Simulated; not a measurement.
Pulling the pair apart

The pair of N₂ (SMILES N#N, atoms 1–2) and C₄H₂O₃ (SMILES O=C1C=CC(=O)O1, atoms 3–11), both closed shells, in one local arrangement (a lower one may exist), relaxed at PBE0-D4/def2-TZVP:

```
atom    x (Å)    y (Å)    z (Å)
  N1   0.1474  -0.9887  -3.4289
  N2   0.9632  -1.2265  -4.1101
  O3   1.7778  -0.2972  -0.6318
  C4   0.9138  -0.0215   0.1342
  C5  -0.5556   0.0062  -0.0657
  C6  -1.1153   0.3754   1.0793
  C7  -0.0326   0.6018   2.0668
  O8  -0.1001   0.9393   3.2023
  O9   1.1678   0.3463   1.4376
 H10  -1.0093  -0.2450  -1.0127
 H11  -2.1572   0.5099   1.3290
```

C₄H₂O₃ is shifted rigidly along the line between the mean atom positions of the two fragments (negative: closer). Counterpoise interaction energies in kcal/mol. Basis: def2-TZVPPD; cores frozen in the correlated methods. B3LYP uses VWN-RPA correlation.

| shift (Å) | B3LYP-D4 | PBE-D4 | HF |
| --- | --- | --- | --- |
| -0.33 | -0.63 | -0.80 | 1.19 |
| 0.00 | -1.08 | -1.31 | -0.03 |
| 0.17 | -1.01 | -1.26 | -0.24 |
| 0.83 | -0.50 | -0.72 | -0.30 |
| 3.31 | 0.04 | 0.00 | -0.05 |

At the largest shift the D4 term itself is slightly repulsive (B3LYP-D4 +4.2 meV, PBE-D4 +2.2 meV): a quirk of that model, not of the functional.

(1) What does CCSD(T) give at these shifts? (To be estimated.)

The T1 diagnostic stays at or below 0.016. The restricted Hartree–Fock reference is unstable towards an unrestricted one here.

## Answers

(1) Computed: -0.59, -1.13, -1.10, -0.66, -0.08 kcal/mol. For zero shift, CCSD(T) at an estimated basis limit (MP2 extrapolated from triple and quadruple zeta, plus CCSD(T) − MP2 in triple zeta) gives -1.22 kcal/mol. These are counterpoise interaction energies, counted from the two frozen fragments.

For scale, one of the runs: CCSD(T)/def2-TZVPPD, 376 basis functions (an equivalent command: `dft run in.yaml --threads 3 --backend cuda`). The run took 16 s on 3 CPU threads and a share of one NVIDIA H100 (shared host), with 1.5 GiB of host memory at its peak.
